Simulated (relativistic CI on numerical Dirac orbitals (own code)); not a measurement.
Calculated at this level of theory: Dirac-Coulomb-Breit CI, separate exchange-only KLI orbitals for each configuration, a model potential for QED, unscaled Slater integrals (own radial code, finite nucleus).

The strongest absorption lines from the ground level of an ion, among the configurations computed and to levels below about 364 eV (vacuum wavelength in Å, gf): 34.159 (0.038), 34.264 (0.52), 34.280 (0.81), 34.559 (0.4), 34.578 (0.29), 34.623 (0.03), 34.669 (0.036), 34.827 (0.031).

Problem. Which ion is it?
A. Fm51+
B. Cm47+
C. Cm49+
D. Rf55+

Solution. B. Cm47+ has 49 electrons and the ground level 4s²4p⁶4d¹⁰4f³ ⁴I°9/2; the strongest line goes to 4s²4p⁶4d⁹4f⁴ ²G9/2. The pattern of lines fixes the number of electrons, and along that sequence the line energies rise steadily with the charge (about as its square where n changes within one kind of shell, about linearly where n is kept but much faster in heavy ions where fine structure, which grows about as Z⁴, sets the gap, and irregularly where shells cross), which fixes Z. Configurations outside the model, such as inner-shell arrays, can give stronger lines. At this charge energies of transitions that change n are usually good to better than 1 %, and those within a shell (Δn = 0) to a few per cent.

LS names give the leading component of a level, which can be under half, so a name can repeat, a term be missing and a line seem to break the LS rules.

Cost: the calculation behind this took 2.6 s of wall time on one thread (processor not recorded).
